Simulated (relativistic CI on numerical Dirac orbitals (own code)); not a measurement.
**Line list: Forbidden lines, Fl XLV**

Computed by Dirac-Coulomb-Breit CI, separate exchange-only KLI orbitals for each configuration, a model potential for QED, unscaled Slater integrals (own radial code, finite nucleus).

Configuration list (outside the closed core [Kr] 4d10 4f14): 5s2.5p6.5d2, 5s2.5p6.5d.5f, 5s2.5p5.5d3, 5s2.5p6.5d.5g, 5s2.5p6.5d.6s, 5s2.5p5.5d2.5f, 5s.5p6.5d3, 5s2.5p6.5f.6s, 5s2.5p5.5d2.5g, 5s2.5p6.5d.6p, 5s.5p6.5d2.5f, 5s2.5p6.5f.5g, 5s2.5p6.5d.6d, 5s2.5p5.5d2.6s, 5s.5p6.5d2.5g, 5s2.5p6.5d.6f, 5s2.5p5.5d2.6p, 5s2.5p6.5d.7s, 5s2.5p6.5d.6g, 5s2.5p6.5d.7p, 5s.5p6.5d.5f.6s, 5s2.5p6.5f2, 5s2.5p5.5f3, 5s2.5p6.5g2, 5s2.5p5.5f.5g2, 5s2.5p6.6s2, 5s2.5p5.5f.6s2, 5p6.5d4, 5p5.5d5, 5p5.5d4.5f, 5s2.5p6.5g.6s, 5s2.5p5.5f.5g.6s. Double excitations out of closed p, d and f shells are left out; levels of such configurations are missing from the list, as are those of other unlisted configurations, and high levels can miss mixing partners. These lack a partner that the ground configuration has and come out too high: 5s2.5p5.5d2.5g, 5s.5p6.5d2.5f, 5s2.5p5.5d2.6s, 5s.5p6.5d2.5g, 5s2.5p5.5d2.6p.

```tsv
λ vac (nm)	Lower	Upper	Type	A (s⁻¹)	E lower (Ry)	E upper (Ry)
3.4098	5s2.5p6.5d2 3F_3 [3]	5s2.5p6.5d.6s 1D_2 [105]	E2	1.32e+08	3.2920	30.0169
3.4254	5s2.5p6.5d2 3F_3 [3]	5s2.5p6.5d.6s 3D_3 [104]	E2	1.50e+08	3.2920	29.8949
3.4311	5s2.5p6.5d2 3F_2 [1]	5s2.5p6.5d.6s 3D_2 [103]	E2	3.30e+08	0.0000	26.5593
3.4407	5s2.5p6.5d2 3F_2 [1]	5s2.5p6.5d.6s 3D_1 [102]	E2	2.70e+08	0.0000	26.4849
3.4422	5s2.5p6.5d2 3P_2 [4]	5s2.5p6.5d.6s 1D_2 [105]	E2	5.70e+07	3.5431	30.0169
3.4565	5s2.5p6.5d2 1G_4 [6]	5s2.5p6.5d.6s 1D_2 [105]	E2	2.70e+08	3.6532	30.0169
3.4581	5s2.5p6.5d2 3P_2 [4]	5s2.5p6.5d.6s 3D_3 [104]	E2	1.29e+08	3.5431	29.8949
3.4703	5s2.5p6.5d2 3P_1 [5]	5s2.5p6.5d.6s 3D_3 [104]	E2	9.02e+07	3.6362	29.8949
3.4726	5s2.5p6.5d2 1G_4 [6]	5s2.5p6.5d.6s 3D_3 [104]	E2	1.29e+08	3.6532	29.8949
3.5078	5s2.5p6.5d2 3P_0 [2]	5s2.5p6.5d.6s 3D_2 [103]	E2	8.66e+07	0.5812	26.5593
3.9165	5s2.5p6.5d2 3F_3 [3]	5s2.5p6.5d.6s 3D_2 [103]	E2	1.44e+08	3.2920	26.5593
3.9232	5s2.5p6.5d2 3F_4 [7]	5s2.5p6.5d.6s 1D_2 [105]	E2	2.15e+08	6.7893	30.0169
3.9291	5s2.5p6.5d2 3F_3 [3]	5s2.5p6.5d.6s 3D_1 [102]	E2	1.50e+08	3.2920	26.4849
3.9439	5s2.5p6.5d2 3F_4 [7]	5s2.5p6.5d.6s 3D_3 [104]	E2	2.56e+08	6.7893	29.8949
3.9585	5s2.5p6.5d2 1D_2 [8]	5s2.5p6.5d.6s 1D_2 [105]	E2	2.37e+08	6.9961	30.0169
3.9593	5s2.5p6.5d2 3P_2 [4]	5s2.5p6.5d.6s 3D_2 [103]	E2	4.93e+07	3.5431	26.5593
3.9721	5s2.5p6.5d2 3P_2 [4]	5s2.5p6.5d.6s 3D_1 [102]	E2	1.65e+08	3.5431	26.4849
3.9783	5s2.5p6.5d2 1G_4 [6]	5s2.5p6.5d.6s 3D_2 [103]	E2	2.61e+08	3.6532	26.5593
3.9795	5s2.5p6.5d2 1D_2 [8]	5s2.5p6.5d.6s 3D_3 [104]	E2	4.34e+07	6.9961	29.8949
3.9883	5s2.5p6.5d2 3P_1 [5]	5s2.5p6.5d.6s 3D_1 [102]	E2	1.32e+08	3.6362	26.4849
4.0672	5s2.5p6.5d2 1S_0 [9]	5s2.5p6.5d.6s 1D_2 [105]	E2	5.12e+07	7.6114	30.0169
25.719	5s2.5p6.5d2 3F_2 [1]	5s2.5p6.5d2 3P_2 [4]	M1	3.92e+05	0.0000	3.5431
26.057	5s2.5p6.5d2 3F_3 [3]	5s2.5p6.5d2 3F_4 [7]	M1	8.49e+05	3.2920	6.7893
26.238	5s2.5p5.5d3 5G°_5 [39]	5s2.5p5.5d3 3H°_6 [78]	M1	6.21e+05	19.3307	22.8037
26.391	5s2.5p6.5d2 3P_2 [4]	5s2.5p6.5d2 1D_2 [8]	M1	6.84e+05	3.5431	6.9961
26.959	5s2.5p5.5d3 3H°_6 [23]	5s2.5p5.5d3 3I°_7 [45]	M1	3.01e+05	16.3054	19.6855
27.425	5s2.5p5.5d3 5G°_6 [40]	5s2.5p5.5d3 3H°_6 [78]	M1	5.99e+05	19.4810	22.8037
27.681	5s2.5p6.5d2 3F_2 [1]	5s2.5p6.5d2 3F_3 [3]	M1	8.48e+05	0.0000	3.2920
28.696	5s2.5p5.5d3 3H°_6 [23]	5s2.5p5.5d3 5G°_6 [40]	M1	5.06e+05	16.3054	19.4810
29.058	5s2.5p6.5d2 1G_4 [6]	5s2.5p6.5d2 3F_4 [7]	M1	2.55e+05	3.6532	6.7893
```

Terms are leading LS components. Brackets give the number of a level in order of energy, since labels repeat. The list gives strong lines, with weight on those to low levels, among the lowest 400 of 6094 levels, so that lines to higher ones, which can be the strongest, are missing. Levels whose partners in the same complex of configurations lie outside the list can be far off, and so can their lines. Rates are taken at the computed energies, electric ones in the length gauge.

At this charge energies of transitions that change n are usually good to better than 1 %, and those within a shell (Δn = 0) to a few per cent.

LS names give the leading component of a level, which can be under half, so a name can repeat, a term be missing and a line seem to break the LS rules.

The run behind this took 8.5 s of wall time on one thread of Intel Xeon Platinum 8488C (Sapphire Rapids). The host was shared with other jobs, which can slow a run.
